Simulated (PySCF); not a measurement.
C3H7ClSi, SMILES C[SiH2]/C=C/Cl.

Geometry optimised at PBE0-D3(BJ)/def2-SVP. The structure was generated by enumeration; whether it is a known compound was not checked. The values are those of a single conformer.

Two levels are set side by side: TDA-PBE/def2-SVPD (PySCF) and TDA-B3LYP/def2-SVPD (PySCF). Vertical, same geometry. The lowest singlet is HOMO−1→LUMO 99 % with PBE and HOMO→LUMO 84 % with the other functional; states are paired by order. Differences are taken from unrounded values.

| quantity | TDA-B3LYP |
|---|---|
| lowest singlet excitation (eV) | 6.39 |
| lowest triplet excitation (TDA) (eV) | 4.02 |
| first bright state (f over 0.05) (eV) | 6.39 |
| its oscillator strength | 0.49 |

### Question
What does TDA-PBE give, and how far is it from TDA-B3LYP? (An estimate is asked for; the answer gives what the named calculation found.)

### Answer

```
quantity                               TDA-PBE  TDA-PBE minus TDA-B3LYP
-------------------------------------  -------  -----------------------
lowest singlet excitation (eV)            5.88                    -0.51
lowest triplet excitation (TDA) (eV)      4.00                    -0.01
first bright state (f over 0.05) (eV)     5.99                    -0.41
its oscillator strength                   0.39                    -0.10
```

A lower first singlet is the usual sign of a functional without exact exchange. Differences between two approximate levels are no errors against the true value.

Rough cost on one machine, each run with all the roots and properties that it gave: TDA-B3LYP against TDA-PBE about 2 times.
